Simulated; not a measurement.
Reactions of BGeH₇OSi (`BO[SiH2][GeH3]`).

Program: an electronic-structure code. Geometries: PBE0-D4/def2-TZVP. ΔE: electronic, gas phase. CBS: MP2 limit from def2 TZ/QZ plus the TZ coupled-cluster correction, frozen cores. This one scheme is used for every species. def2 core potentials past Kr. For Br, Ge, I outer-core shells are correlated without core-valence functions, which leaves a few kJ/mol of doubt a bond. Scalar relativity is left out up to krypton. Each species was taken in one conformer, which may not be the lowest.

Problem. Order these by ΔE at CCSD(T)/CBS, lowest first. (Best estimate.)
A. `BO[SiH2][GeH3]` + HI → `BI` + `O[SiH2][GeH3]`
B. `BO[SiH2][GeH3]` + H₂O → `O[SiH2][GeH3]` + `BO`
C. `BO[SiH2][GeH3]` + H–F → `BO[SiH2]F` + GeH₄
D. `BO[SiH2][GeH3]` → `BO[SiH3]` + `[GeH2]`
E. `BO[SiH2][GeH3]` + `OB1CO1` → `BOB1CO1` + `O[SiH2][GeH3]`
F. `BO[SiH2][GeH3]` + HBr → `BO[SiH2]Br` + GeH₄
G. `BO[SiH2][GeH3]` + H₂S → `BO[SiH2]S` + GeH₄
H. `BO[SiH2][GeH3]` + HCl → `Cl[SiH2][GeH3]` + `BO`

Solution. C (-136.1 kJ/mol), F (-88.9 kJ/mol), G (-53.0 kJ/mol), H (-13.9 kJ/mol), B (+1.0 kJ/mol), E (+22.8 kJ/mol), A (+64.9 kJ/mol), D (+182.7 kJ/mol).

Largest T1 diagnostic: 0.015, for `BOB1CO1`.

Wall-clock times of runs on species here (2 to 11 atoms): PBE0-D4/def2-TZVP relaxation (19 runs), 0.6 s to 3.1 min each; PBE0-D4/def2-TZVP vibrational analysis (18 runs), 0.8 s to 3.3 min each. They ran on 2 to 4 threads of various AMD EPYC, Arm Neoverse and Intel Xeon processors (where recorded). Some hosts were shared, so the times are rough. The program was a development build.
